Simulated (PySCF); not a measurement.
C₂H₉NSi₃, SMILES [SiH3]C#C[SiH2]N[SiH3]. Atoms are numbered in the order given.

```xyz
15

Si     3.4505    -1.1958     0.7374
C      1.9714    -0.3103     0.1010
C      0.9749     0.2840    -0.3310
Si    -0.5400     1.1548    -0.9358
N     -1.9082     0.9793     0.1388
Si    -3.0931    -0.3186     0.1667
H      3.0501    -2.5546     1.2385
H      4.4592    -1.3500    -0.3655
H      4.0635    -0.4133     1.8645
H     -0.9177     0.5634    -2.2613
H     -0.1946     2.6108    -1.0663
H     -1.8797     1.5713     0.9763
H     -2.7859    -1.4044     1.1681
H     -3.1073    -0.9223    -1.2085
H     -4.4514     0.2361     0.5054
```

Coordinates come from a PBE-D3(BJ)/def2-SVP optimisation. The structure was generated by enumeration, and PubChem lists no compound with its InChIKey, so it may never have been made. Other conformers were not sampled.

Calculation: B3LYP/def2-TZVP (PySCF).

ESP charges are fitted to the potential on shells at 1.4 to 2.0 van der Waals radii. Atomic charges (e):

```tsv
atom	ESP fit	Mulliken	Löwdin	meta-Löwdin
Si1	0.24	0.28	0.29	0.52
C2	-0.13	-0.14	-0.20	-0.27
C3	-0.14	-0.17	-0.18	-0.29
Si4	0.37	0.37	0.23	0.77
N5	-0.61	-0.52	-0.23	-0.79
Si6	0.37	0.33	0.20	0.63
H7	-0.04	-0.04	-0.03	-0.09
H8	-0.04	-0.04	-0.03	-0.09
H9	-0.04	-0.04	-0.03	-0.09
H10	-0.04	-0.04	-0.02	-0.10
H11	-0.07	-0.05	-0.03	-0.11
H12	0.35	0.21	0.18	0.24
H13	-0.08	-0.06	-0.05	-0.12
H14	-0.05	-0.05	-0.04	-0.10
H15	-0.09	-0.06	-0.05	-0.11
```

Computed Mayer and Wiberg (Löwdin basis) orders of the bonds:
```json
[
 {"bond": "Si1–C2", "Mayer": "0.97", "Wiberg": "1.22"},
 {"bond": "C2–C3", "Mayer": "2.62", "Wiberg": "2.82"},
 {"bond": "C3–Si4", "Mayer": "0.94", "Wiberg": "1.16"},
 {"bond": "Si4–N5", "Mayer": "1.13", "Wiberg": "1.40"},
 {"bond": "N5–Si6", "Mayer": "1.07", "Wiberg": "1.41"},
 {"bond": "Si1–H7", "Mayer": "0.94", "Wiberg": "0.94"},
 {"bond": "Si1–H8", "Mayer": "0.94", "Wiberg": "0.94"},
 {"bond": "Si1–H9", "Mayer": "0.94", "Wiberg": "0.94"},
 {"bond": "Si4–H10", "Mayer": "0.95", "Wiberg": "0.90"},
 {"bond": "Si4–H11", "Mayer": "0.94", "Wiberg": "0.91"},
 {"bond": "N5–H12", "Mayer": "0.90", "Wiberg": "0.88"},
 {"bond": "Si6–H13", "Mayer": "0.94", "Wiberg": "0.97"},
 {"bond": "Si6–H14", "Mayer": "0.95", "Wiberg": "0.95"},
 {"bond": "Si6–H15", "Mayer": "0.94", "Wiberg": "0.96"}
]
```
